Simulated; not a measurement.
def2 core potentials replace the inner electrons of Sn.

# drum (HSn)5(n-butylSn)O6(HCO2)6 (charge 0, multiplicity 1)

Computed with CAM-B3LYP-D3(BJ)/def2-SVP // PBE-D3(BJ)/def2-SVP.

The HOMO comes out as -9.05 eV, the dipole moment is 1.44 D and the LUMO comes out as -0.70 eV. The HOMO–LUMO gap is 8.35 eV. The vertical electron affinity (Delta-SCF) comes out as 0.35 eV, the total energy is -3031.5087 Ha and the cost is very roughly 50 core-minutes.

```xyz
54

Sn     1.8753    -0.0912    -0.1535
O      0.5733     1.6131    -0.2504
Sn    -1.4794     1.8715     0.2286
O     -2.3329    -0.0721     0.0381
Sn    -1.5030    -2.0306     0.1689
O      0.5543    -1.7766    -0.2989
O      1.3410    -0.0576    -2.2227
Sn     0.5015     1.8953    -2.3662
O     -1.5634     1.6415    -1.8957
Sn    -2.8631    -0.0373    -2.0379
O     -1.5813    -1.7343    -1.9467
Sn     0.4810    -1.9955    -2.4238
O      3.5194     1.3295    -0.6622
O      2.5803     2.6440    -2.2783
C      3.5200     2.2560    -1.5227
H      4.4850     2.8148    -1.6341
O      0.1607     4.0511    -1.9861
O     -1.1335     4.0351    -0.1017
C     -0.4844     4.5869    -1.0383
H     -0.4818     5.7072    -1.0269
O     -3.5605     2.6257     0.1494
O     -4.4920     1.3682    -1.5163
C     -4.4934     2.2700    -0.6283
H     -5.4562     2.8316    -0.5148
O     -4.5081    -1.4399    -1.5617
O     -3.5918    -2.7600     0.0631
C     -4.5202    -2.3699    -0.7033
H     -5.4886    -2.9251    -0.6090
O     -1.1784    -4.1867    -0.2289
O      0.1184    -4.1581    -2.1111
C     -0.5349    -4.7162    -1.1819
H     -0.5456    -5.8363    -1.2062
O      2.5520    -2.7682    -2.3578
O      3.5028    -1.5156    -0.6999
C      3.4950    -2.4137    -1.5901
H      4.4546    -2.9779    -1.7194
H     -1.4111     2.0417     1.9374
H     -1.4413    -2.2585     1.8709
H      0.4160     2.0916    -4.0708
H     -3.2578    -0.0098    -3.7097
H      0.3941    -2.1395    -4.1336
C      2.3613    -0.1035     1.9500
C      1.1291    -0.2157     2.8440
C      1.4523    -0.2286     4.3492
C      2.0794     1.0654     4.8717
H      3.0592    -0.9552     2.0784
H      2.9246     0.8381     2.1005
H      0.4349     0.6301     2.6388
H      0.5696    -1.1428     2.5951
H      0.5105    -0.4328     4.9033
H      2.1247    -1.0880     4.5668
H      2.2485     1.0180     5.9662
H      3.0606     1.2727     4.3974
H      1.4232     1.9384     4.6712
```
